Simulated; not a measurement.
Four-centre ligand exchange

Start structure (C₂H₁₀BN, closed shell), relaxed at PBE0-D4/def2-TZVP:

| atom | x (Å) | y (Å) | z (Å) |
| --- | --- | --- | --- |
| B1 | -0.9644 | -0.4933 | 0.0828 |
| C2 | 0.0769 | -1.4943 | 0.7884 |
| H3 | -1.2237 | -0.7648 | -1.0777 |
| H4 | -1.9773 | -0.3046 | 0.7358 |
| H5 | -0.0801 | 1.3075 | 0.9388 |
| N6 | -0.2948 | 1.0025 | -0.0069 |
| C7 | 0.9037 | 1.1049 | -0.8501 |
| H8 | 0.4010 | -1.1568 | 1.7830 |
| H9 | 0.9818 | -1.7007 | 0.2044 |
| H10 | -0.4061 | -2.4637 | 0.9454 |
| H11 | -1.0158 | 1.6271 | -0.3540 |
| H12 | 1.2749 | 2.1302 | -0.9022 |
| H13 | 0.6484 | 0.7493 | -1.8472 |
| H14 | 1.6753 | 0.4566 | -0.4403 |

The step: CH₅B ([BH2][CH3]) + CH₅N ([CH3][NH2]) → CH₆BN ([BH2][NH][CH3]) + CH₄; bonds formed: C2–H5; dative contacts that become bonds: B1–N6; bonds broken: B1–C2, H5–N6. Program: an electronic-structure code. Basis: def2-TZVPP and def2-QZVPP. Cores are frozen in the correlated methods. Extrapolation: Hartree–Fock as exp(−7.88 √X), correlation as X^−2.97. Energies below are by CCSD(T) at an estimated basis limit (MP2 extrapolated from triple and quadruple zeta, plus CCSD(T) − MP2 in triple zeta).

Question: What are the electronic barrier and the energy of the step, from the start structure to the end structure? (Judge from chemistry; the value comes from the calculation.)

Answer: By the calculation: Barrier 45.82 kcal/mol; step energy -8.44 kcal/mol (downhill); reverse barrier, their difference, 54.26 kcal/mol. Barrier and step energy count from the start structure, the reverse barrier from the end structure.

The saddle point: One imaginary mode of 1389i cm⁻¹.
| pair | start (Å) | saddle (Å) | end (Å) |
| --- | --- | --- | --- |
| B1–N6 | 1.64 | 1.56 | 1.38 |
| C2–H5 | 2.81 | 1.35 | 1.09 |
| B1–C2 | 1.61 | 1.84 | 3.76 |
| H5–N6 | 1.02 | 1.36 | 3.21 |

Zero-point energy (harmonic, PBE0-D4): ZPE is 80.07 kcal/mol at the start and 75.84 kcal/mol at the saddle, so the barrier goes from 45.82 to 41.59 kcal/mol.

First-order rate constant out of the start structure at 298 K by transition-state theory, with harmonic vibrational free energies alone and no tunnelling: ΔA‡ = 41.51 kcal/mol, so k = (kB T/h) exp(−ΔA‡/kB T) ≈ 10^-18 s⁻¹ (an order of magnitude at best: rotation, the number of equivalent paths and anharmonicity are left out).

T1 diagnostic: at most 0.012.

The step is the kind of exchange with an N–H group that builds nitride films in atomic layer and chemical vapour deposition.

Labels in which every atom is bracketed show which atoms are joined, not bond orders.

For scale, one of the runs: CCSD(T)/def2-TZVPP, 264 basis functions, launched by `dft run in.yaml --threads 4 --pin off --events-out ev --progress --plain --max-ram 9574MiB`. Time: 2.9 min of wall clock on 4 CPU threads of an Intel Xeon; the host was shared. Peak host memory: 6.8 GiB.
